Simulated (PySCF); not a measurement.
## A single-point calculation

[Bi(CN)2]+ (singlet). PySCF 2.14.0, RKS CAM-B3LYP, Bi def2-SVP with ECP60, C def2-SVP, N def2-SVP; non-relativistic Hamiltonian with scalar-relativistic core potentials where named; density fitting; no spin-orbit coupling. Purpose: singlet excitations, Tamm-Dancoff CAM-B3LYP.

```python
mol = gto.M(atom='''
Bi     0.65864     1.28819    -0.00000
C     -0.03616    -0.07072     1.57760
N     -0.38085    -0.74488     2.48127
C     -0.03616    -0.07072    -1.57760
N     -0.38085    -0.74488    -2.48127''',
    basis={'Bi': 'def2-SVP', 'C': 'def2-SVP', 'N': 'def2-SVP'},
    ecp={'Bi': 'def2-SVP'},
    charge=1, spin=0)
mf = dft.RKS(mol, xc='CAMB3LYP')
mf.grids.atom_grid = (50, 194)
mf = mf.density_fit()  # fitting sets: Bi def2-universal-JKFIT, C def2-universal-JKFIT, N def2-universal-JKFIT
mf.conv_tol = 1e-08; mf.max_cycle = 55
mf.kernel(dm0)  # dm0: converged density of the relaxed state
td = mf.TDA(); td.nstates = 8; td.kernel()
```

Run from Python with OMP_NUM_THREADS=2; the lines above give its settings. Where DIIS fails, smearing, a level shift and second-order steps follow.
It took 10 s on 2 threads of AMD EPYC 9R45 96-Core Processor (Zen 5), with other jobs on the host, from an already converged density.

Question: Where do the frontier levels lie, over both spins?

Answer: HOMO -16.44 eV, LUMO -10.47 eV. 

Question: What does the SCF print?

Answer: 
```
init E= -399.664628841827
cycle= 1 E= -399.669925579098  delta_E= -0.0053  |g|= 0.0425  |ddm|= 0.278
cycle= 2 E= -399.669491215961  delta_E= 0.000434  |g|= 0.0693  |ddm|= 0.106
cycle= 3 E= -399.67062855499  delta_E= -0.00114  |g|= 0.012  |ddm|= 0.0542
cycle= 4 E= -399.67067222801  delta_E= -4.37e-05  |g|= 0.0055  |ddm|= 0.0161
...
cycle= 7 E= -399.67068572572  delta_E= -7.43e-08  |g|= 7.35e-05  |ddm|= 0.000829
cycle= 8 E= -399.67068573177  delta_E= -6.05e-09  |g|= 6.32e-05  |ddm|= 0.000271
Extra cycle  E= -399.670685729767  delta_E= 2e-09  |g|= 0.000121  |ddm|= 0.000119
converged SCF energy = -399.670685729767
```

Question: What are the Mulliken charges and spins?

Answer: 
```json
{"atom": "Bi1", "charge (e)": "1.348", "spin (e)": "0.000"}
{"atom": "C2", "charge (e)": "-0.320", "spin (e)": "0.000"}
{"atom": "N3", "charge (e)": "0.146", "spin (e)": "0.000"}
{"atom": "C4", "charge (e)": "-0.320", "spin (e)": "0.000"}
{"atom": "N5", "charge (e)": "0.146", "spin (e)": "0.000"}
```

Question: Which singlet excitations follow (Tamm-Dancoff, 8 states)?

Answer: 
```tsv
state	eV	oscillator strength
1	2.73	0.0000
2	2.82	0.0063
3	3.54	0.0098
4	3.58	0.0922
5	3.69	0.0000
6	4.09	0.0598
7	5.41	0.0087
8	6.43	0.0003
```

The geometry was relaxed with TPSS (Bi def2-SVP with ECP60, C def2-SVP, N def2-SVP).
